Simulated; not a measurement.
Co2+, configuration [Ar] 3d6.75 4d0.25 (fractional occupations, a model configuration).

All-electron calculation, non-relativistic Kohn-Sham, LDA (Slater exchange, VWN5 correlation), spin-polarised, spherical densities, point nucleus; open shells are filled with parallel spins first. Program: a radial shooting solver on a logarithmic mesh with Libxc functionals.

Energy parts (eV):
| part | energy |
|---|---|
| total | -37525.627 |
| kinetic | 37483.015 |
| electron-nucleus | -88960.380 |
| Hartree | 15476.819 |
| exchange-correlation | -1525.081 |

Orbitals (lengths in bohr, moments of r in powers of bohr; <r^-3> diverges for s and p1/2):
orbital  occ.  eigenvalue (eV)   <1/r>       <r^4>  <r^-3>
1s up       1        -7521.709   26.47  0.00004834       -
1s down     1        -7521.692   26.47  0.00004834       -
2s up       1        -903.4468   5.691     0.01094       -
2s down     1        -901.5552   5.698     0.01089       -
2p up       3        -788.2157   5.655    0.008043   526.4
2p down     3        -786.7781   5.662    0.007987   527.7
3s up       1        -122.6765   1.808      0.8130       -
3s down     1        -119.1076   1.800      0.8284       -
3p up       3         -88.2293   1.685       1.085   67.03
3p down     3         -84.7375   1.675       1.120   66.12
3d up       5         -31.4672   1.346       3.786   6.371
3d down  1.75         -28.2424   1.317       4.541   6.122
4d up    0.25          -8.5394  0.2960       755.3  0.3813
4d down     0          -8.0168  0.2849       900.9  0.3654

The highest occupied level is 4d up at -8.539 eV. The density falls to 0.001 e/bohr^3 at r = 3.13 bohr.

The run behind this needed 0.17 s of wall time on one thread (processor not recorded).
